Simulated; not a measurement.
Ca12+, 8 electrons, occupied as [He] 2s2 2p4 (the NIST ground configuration).

Calculated with a radial shooting solver on a logarithmic mesh with Libxc functionals: scalar-relativistic Kohn-Sham, PBE, spin-unpolarised, spherical densities, point nucleus.

Energy parts (eV):
part                      energy
total                 -16249.898
kinetic                16380.921
electron-nucleus      -35299.060
Hartree                 3354.917
exchange-correlation    -686.676

Orbitals (lengths in bohr, moments of r in powers of bohr; r(90%) holds 90 % of the orbital's charge):
orbital	occ.	eigenvalue (eV)	r(90%)
1s	2	-4376.412	0.137
2s	2	-769.2369	0.533
2p	4	-700.3156	0.496

The highest occupied level is 2p at -700.32 eV. For comparison, the ionisation energy in NIST's Atomic Spectra Database is 729 eV (semi-empirical). In exact Kohn-Sham theory the highest level is minus the ionisation energy, but local and semilocal functionals leave it too shallow, through self-interaction and a potential that decays too fast; potentials with the right tail come closer. Summed over all electrons, <r^2> = 0.7498 bohr^2, which gives a Langevin (diamagnetic) susceptibility term of -0.594 x 10^-6 cm^3/mol.

Beside tabulated values, note that spin-unpolarised runs miss the spin-polarisation part of the exchange energy of open shells.

Timing: the run behind this took 0.04 s on one thread (processor not recorded).
